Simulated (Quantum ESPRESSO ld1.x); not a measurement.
The run below uses ld1.x (Quantum ESPRESSO 7.5).

```
 &input
    zed=91.0,
    iswitch=1,
    rel=1,
    dft='PBE',
    config='[Ar] 3d4',
    prefix='ld1',
    max_out_wfc=37,
    file_charge='ld1.rho',
 /
```

Command: `OMP_NUM_THREADS=1 ld1.x < ld1.in > ld1.out`

Standard output:

```
     Program LD1 v.7.5 starts

     --------------------------- All-electron run ----------------------------

     scalar relativistic calculation

     atomic number is 91.00
     dft =PBE   lsd =0 sic =0 latt =0  beta=0.20 tr2=1.0E-14
     Exchange-correlation= PBE
                           (   1   4   3   4   0   0   0)
     mesh =2141 r(mesh) = 100.39782 a.u. xmin = -8.00 dx = 0.00800
     1 Ry =  13.60569312 eV, c = 137.03599908

     n l     nl                  e(Ry)          e(Ha)          e(eV)
     1 0     1S 1( 2.00)     -8701.6375     -4350.8187   -118391.8090
     2 0     2S 1( 2.00)     -1929.9296      -964.9648    -26258.0304
     2 1     2P 1( 6.00)     -1673.0817      -836.5409    -22763.4364
     3 0     3S 1( 2.00)      -733.4342      -366.7171     -9978.8803
     3 1     3P 1( 6.00)      -660.1682      -330.0841     -8982.0454
     3 2     3D 1( 4.00)      -604.3212      -302.1606     -8222.2085

     final scf error:  5.4E-15 reached in  29 iterations

     Etot =  -44036.719898 Ry,  -22018.359949 Ha, -599150.097081 eV

     Ekin =   53163.245209 Ry,   26581.622605 Ha,  723322.799739 eV
     Encl = -101721.118655 Ry,  -50860.559327 Ha,-1383986.324541 eV
     Eh   =    5046.770862 Ry,    2523.385431 Ha,   68664.815613 eV
     Exc  =    -525.617315 Ry,    -262.808658 Ha,   -7151.387893 eV

     normalization and overlap integrals

     s(1S/1S) =  1.000000  <r> =   0.0139  <r2> =    0.0003  r(max) =   0.0083
     s(1S/2S) = -0.053012
     s(1S/3S) = -0.024166
     s(2S/2S) =  1.000000  <r> =   0.0579  <r2> =    0.0040  r(max) =   0.0491
     s(2S/3S) = -0.015948
     s(2P/2P) =  1.000000  <r> =   0.0537  <r2> =    0.0035  r(max) =   0.0418
     s(2P/3P) = -0.012135
     s(3S/3S) =  1.000000  <r> =   0.1440  <r2> =    0.0237  r(max) =   0.1355
     s(3P/3P) =  1.000000  <r> =   0.1459  <r2> =    0.0246  r(max) =   0.1366
     s(3D/3D) =  1.000000  <r> =   0.1307  <r2> =    0.0197  r(max) =   0.1100

     ------------------------ End of All-electron run ------------------------
```

Run on one thread of a shared host, so times are rough (Intel(R) Xeon(R) Processor @ 2.60GHz): 0.6 s of CPU time, 0.65 s wall, 29 iterations on 2141 mesh points.
